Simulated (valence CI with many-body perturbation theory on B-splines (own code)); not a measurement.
# Missing levels of Bh⁷⁶⁺

Computed by valence CI with perturbative core correlation (CI+MBPT): three valence electrons over a frozen Dirac-Fock core [Ar] 3d10, a basis of 11 s, 11 p, 10 d, 8 f, 5 g, 2 h functions for each j, with the one-electron correlation potential Σ1, the two-electron term Σ2, the three-electron term Σ3, Breit, model QED; selected CI, second order for the rest, scaled by the run's own slope (own B-spline code, finite nucleus).

The last digits are not significant, and no measured levels were compared; by estimate large intervals hold to a few tenths of a per cent, small ones and those within an open d or f shell to about a per cent.

| Level | E (eV) |
| --- | --- |
| (4s^2 4p1/2) J=1/2 | 0.0 |
| (4s 4p1/2^2) J=1/2 | 196.0 |
| (4s^2 4p3/2) J=3/2 | 736.6 |
| (4s 4p1/2 4p3/2) J=3/2 [a] | ? |
| (4s 4p1/2 4p3/2) J=5/2 | 922.8 |
| (4s 4p1/2 4p3/2) J=3/2 [b] | 941.5 |
| (4s 4p1/2 4p3/2) J=1/2 | 944.5 |
| (4s^2 4d3/2) J=3/2 | 1024.7 |
| (4p1/2^2 4p3/2) J=3/2 | 1136.4 |
| (4s^2 4d5/2) J=5/2 | 1159.6 |
| (4s 4p1/2 4d3/2) J=3/2 [a] | ? |
| (4s 4p1/2 4d3/2) J=5/2 | 1195.7 |
| (4s 4p1/2 4d3/2) J=1/2 | 1217.7 |
| (4s 4p1/2 4d3/2) J=3/2 [b] | 1222.5 |
| (4s 4p1/2 4d5/2) J=5/2 [a] | ? |
| (4s 4p1/2 4d5/2) J=7/2 | 1344.6 |
| (4s 4p1/2 4d5/2) J=5/2 [b] | 1354.3 |
| (4s 4p1/2 4d5/2) J=3/2 | ? |
| (4p1/2^2 4d3/2) J=3/2 | ? |
| (4s^2 4f5/2) J=5/2 | ? |

Levels are named by their leading jj configuration (3d3/2^4 stands for four electrons in 3d with j = 3/2), which in mixed levels can hold well under half, so a name can repeat and another be missing. Letters in brackets count levels of one name in rising energy.

The levels stand in rising order. What does the calculation give for the missing energies?

(4s 4p1/2 4p3/2) J=3/2 [a] 907.6; (4s 4p1/2 4d3/2) J=3/2 [a] 1180.9; (4s 4p1/2 4d5/2) J=5/2 [a] 1332.4; (4s 4p1/2 4d5/2) J=3/2 1356.7; (4p1/2^2 4d3/2) J=3/2 1404.5; (4s^2 4f5/2) J=5/2 1447.9.

Cost: the run behind this took 2.6 min of wall time on one thread of Arm Neoverse N1. The host was shared with other jobs.
